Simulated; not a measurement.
MnN tetracyanoporphyrin (C₂₄H₈MnN₉), relaxed as a singlet with RKS r2SCAN-D4/def2-SVP, starting from the force-field geometry. Force threshold 0.03 eV/Å.

Single mean-field runs in def2-SVP are fitted with def2-universal-jkfit. The restricted singlet is unstable towards broken spin symmetry in Hartree–Fock (as tested in another run); at r2SCAN-D4/def2-SVP this wasn't settled.

Start:

```xyz
42

N     4.641   -1.396   -3.698
C     3.758   -1.165   -2.993
C     2.674   -0.807   -2.104
C     2.322    0.543   -2.026
C     2.896    1.618   -2.723
C     2.259    2.791   -2.361
C     1.240    2.488   -1.443
N     1.284    1.084   -1.230
C     0.349    3.360   -0.839
C     0.490    4.776   -1.161
N     0.604    5.891   -1.490
C    -0.637    3.064    0.092
C    -1.515    3.949    0.718
C    -2.375    3.225    1.552
C    -2.013    1.883    1.504
N    -0.938    1.772    0.566
C    -2.605    0.795    2.187
C    -3.703    1.140    3.077
N    -4.571    1.411    3.768
C    -2.234   -0.530    2.122
C    -2.824   -1.590    2.811
C    -2.164   -2.781    2.459
C    -1.201   -2.457    1.536
N    -1.196   -1.077    1.306
C    -0.286   -3.365    0.917
C    -0.443   -4.758    1.273
N    -0.522   -5.870    1.564
C     0.720   -3.054   -0.009
C     1.605   -3.939   -0.612
C     2.453   -3.219   -1.475
C     2.087   -1.847   -1.410
N     1.005   -1.751   -0.487
H     3.725    1.563   -3.418
H     2.489    3.781   -2.739
H    -1.567    5.021    0.552
H    -3.132    3.675    2.160
H    -3.652   -1.522    3.502
H    -2.413   -3.763    2.858
H     1.658   -4.999   -0.471
H     3.239   -3.636   -2.096
Mn   -0.256   -0.054   -0.287
N    -1.248   -0.253   -1.455
```

```
step  energy (eV)  largest force component (eV/Å)  SCF passes
   1  -69693.0046                           3.796          55
   2  -69694.5061                           1.836          26
   3  -69694.7044                           0.580          25
   4  -69694.7275                           0.614          25
   5  -69694.7686                           0.164          25
   6  -69694.7740                           0.038          25
   7  -69694.7741                           0.004          18
```

Force components are those of the run's own axes.

End:

```xyz
42

N     4.577   -1.387   -3.661
C     3.692   -1.119   -2.951
C     2.609   -0.789   -2.080
C     2.232    0.556   -1.985
C     2.892    1.618   -2.699
C     2.254    2.770   -2.348
C     1.214    2.392   -1.426
N     1.212    1.037   -1.201
C     0.338    3.309   -0.832
C     0.474    4.686   -1.184
N     0.586    5.811   -1.471
C    -0.654    2.965    0.095
C    -1.520    3.928    0.724
C    -2.337    3.222    1.557
C    -1.956    1.840    1.420
N    -0.919    1.691    0.532
C    -2.568    0.797    2.127
C    -3.642    1.129    3.008
N    -4.519    1.400    3.728
C    -2.186   -0.547    2.038
C    -2.802   -1.600    2.803
C    -2.163   -2.752    2.452
C    -1.169   -2.383    1.479
N    -1.181   -1.031    1.237
C    -0.297   -3.300    0.880
C    -0.424   -4.676    1.241
N    -0.528   -5.799    1.538
C     0.702   -2.956   -0.040
C     1.614   -3.909   -0.615
C     2.431   -3.203   -1.448
C     2.003   -1.831   -1.366
N     0.951   -1.684   -0.495
H     3.738    1.482   -3.371
H     2.458    3.791   -2.669
H    -1.488    5.002    0.546
H    -3.125    3.588    2.213
H    -3.612   -1.457    3.517
H    -2.332   -3.765    2.814
H     1.619   -4.976   -0.395
H     3.256   -3.561   -2.062
Mn   -0.236   -0.048   -0.272
N    -1.195   -0.242   -1.379
```

By distances, no bond broke or formed. The bond that changes most is N8–Mn41, from 2.13 to 2.03 Å (atoms count from 1).

No frequencies were taken in this run, so the end may be a saddle point.

Run time 39 s (2 threads of AMD EPYC 7R13 on a shared host and a share (18 GiB) of an NVIDIA H100 80GB HBM3), peak host memory 1.1 GiB.
